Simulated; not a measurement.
`B[CH](Cl)[Zn][F]` + `C[SiH3]` → `BC[SiH3]` + `[F][Zn][CH2]Cl`  (formal exchange of groups at a B–C bond)

Computed with an electronic-structure code on PBE0-D4/def2-TZVP structures; ΔE is electronic, products minus reactants. CCSD(T)/CBS adds triple-zeta CCSD(T) − MP2 to the extrapolated MP2 energy (def2 sets, frozen cores). This one scheme is used for every species. Functionals use def2-TZVPP. Scalar relativity is left out up to krypton. Each species was taken in one conformer, which may not be the lowest.

`B[CH](Cl)[Zn][F]`:

Cartesian coordinates in Å:
```
B -0.740 -0.221 -0.857
C 0.023 0.854 -0.162
Cl 1.560 1.499 -0.750
Zn 0.538 -0.629 1.102
F 1.152 -1.726 2.315
H -1.824 -0.484 -0.410
H -0.255 -0.878 -1.730
H -0.454 1.583 0.492
```

`C[SiH3]`:

Cartesian coordinates in Å:
```
C -0.872 -0.390 -0.249
Si 0.781 0.349 0.223
H -0.808 -1.478 -0.308
H -1.201 -0.016 -1.221
H -1.636 -0.135 0.490
H 1.228 -0.164 1.546
H 0.690 1.832 0.305
H 1.818 0.002 -0.786
```

`BC[SiH3]`:

```xyz
10

B    -0.433   -1.036    1.037
C     0.038    0.389    0.732
Si    0.276    0.483   -1.147
H    -1.598   -1.316    1.003
H     0.361   -1.910    1.242
H     1.017    0.652    1.144
H    -0.693    1.174    0.949
H    -1.007    0.242   -1.855
H     0.769    1.840   -1.498
H     1.271   -0.519   -1.608
```

`[F][Zn][CH2]Cl`:

Cartesian coordinates in Å:
```
F 0.640 0.883 2.770
Zn 0.186 0.395 1.154
C -0.288 -0.152 -0.631
Cl 1.129 -0.943 -1.390
H -0.564 0.691 -1.263
H -1.104 -0.873 -0.640
```

| level | ΔE (kcal/mol) |
| --- | --- |
| PBE0-D4 | 7.3 |
| B2PLYP | 6.3 |
| r2SCAN | 7.9 |
| MP2/def2-TZVPP | 7.2 |
| SCS-MP2/def2-TZVPP | 6.3 |
| HF/def2-QZVPP | 2.8 |
| MP2/def2-QZVPP | 7.0 |
| MP2/CBS(def2) | 6.8 |

Problem. What does CCSD(T)/CBS give? (Estimate.)

Solution. The program gave: +6.7 kcal/mol. The listed levels differ from it by 0.6, -0.4, 1.2, 0.5, -0.4, -3.9, 0.3, 0.1 kcal/mol.

Largest T1 diagnostic among the species: 0.015.

In def2-TZVPP, CCSD(T) changes the Hartree–Fock value by +4.3 kcal/mol (the triples alone add +1.1 kcal/mol) and MP2 by +4.5 kcal/mol. From PBE to PBE0 (25 % exact exchange), in def2-TZVPP and without D4, ΔE moves by −0.9 kcal/mol.

Wall-clock times of runs on species here (6 to 10 atoms): PBE0-D4/def2-TZVPP single point (4 runs), 0.7 to 3.2 s each on 2 to 4 threads; PBE0-D4/def2-TZVP relaxation (4 runs), 2.9 to 32 s each on 2 to 4 threads; MP2/def2-QZVPP single point, 18 s on 2 threads; CCSD(T)/def2-TZVPP single point (2 runs), 3.9 to 42 s each on 2 to 4 threads; PBE0-D4/def2-TZVP vibrational analysis (3 runs), 18 to 96 s each on 2 to 4 threads. They ran on Arm Neoverse V1 or Arm Neoverse V2. The hosts were shared, and the program was a development build.
